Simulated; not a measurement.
The antimony ion Sb2+, 49 electrons, occupied as [Kr] 4d10 5s2 5p1 (the NIST ground configuration). Calculated with a radial shooting solver on a logarithmic mesh with Libxc functionals: Dirac Kohn-Sham, PBE, spin-unpolarised, spherical densities, finite nucleus; open shells are shared between the two j in proportion to 2j + 1; Fermi nuclear charge, rms radius 4.6802 fm.

Radial electron density D(r) = 4 pi r^2 rho(r):

| r (bohr) | D(r) (e/bohr) |
|---|---|
| 0.001133 | 2.116 |
| 0.001309 | 2.716 |
| 0.001511 | 3.475 |
| 0.001745 | 4.433 |
| 0.002016 | 5.634 |
| 0.002309 | 7.038 |
| 0.002667 | 8.865 |
| 0.00308 | 11.10 |
| 0.003557 | 13.82 |
| 0.004108 | 17.06 |
| 0.004745 | 20.89 |
| 0.00548 | 25.33 |
| 0.006328 | 30.35 |
| 0.007308 | 35.89 |
| 0.00844 | 41.81 |
| 0.00967 | 47.53 |
| 0.01117 | 53.42 |
| 0.0129 | 58.73 |
| 0.0149 | 63.01 |
| 0.0172 | 65.81 |
| 0.01987 | 66.83 |
| 0.02294 | 66.03 |
| 0.0265 | 63.76 |
| 0.0306 | 60.82 |
| 0.03534 | 58.41 |
| 0.04081 | 57.86 |
| 0.04676 | 59.96 |
| 0.054 | 65.18 |
| 0.06237 | 72.51 |
| 0.07203 | 79.76 |
| 0.08318 | 84.14 |
| 0.09607 | 83.50 |
| 0.1109 | 77.61 |
| 0.1281 | 68.84 |
| 0.148 | 61.39 |
| 0.1709 | 58.98 |
| 0.1958 | 62.02 |
| 0.2261 | 67.64 |
| 0.2611 | 70.04 |
| 0.3016 | 64.78 |
| 0.3483 | 52.10 |
| 0.4022 | 37.02 |
| 0.4645 | 25.81 |
| 0.5365 | 21.66 |
| 0.6196 | 22.87 |
| 0.7155 | 24.94 |
| 0.8264 | 24.32 |
| 0.9467 | 20.70 |
| 1.093 | 15.27 |
| 1.263 | 10.18 |
| 1.458 | 6.513 |
| 1.684 | 4.261 |
| 1.945 | 2.922 |
| 2.246 | 2.018 |
| 2.594 | 1.310 |
| 2.996 | 0.7558 |
| 3.46 | 0.3746 |
| 3.964 | 0.1645 |
| 4.578 | 0.05656 |
| 5.287 | 0.01539 |
| 6.106 | 0.003206 |
| 7.052 | 0.0004930 |

D(r) has 4 maxima, at r = 0.0200, 0.0880, 0.257, 0.751 bohr, and minima at 0.0392, 0.168, 0.550 bohr, inside which lie 2.03, 11.19, 29.00 electrons.

The run behind this took 0.12 s on one thread (processor not recorded).
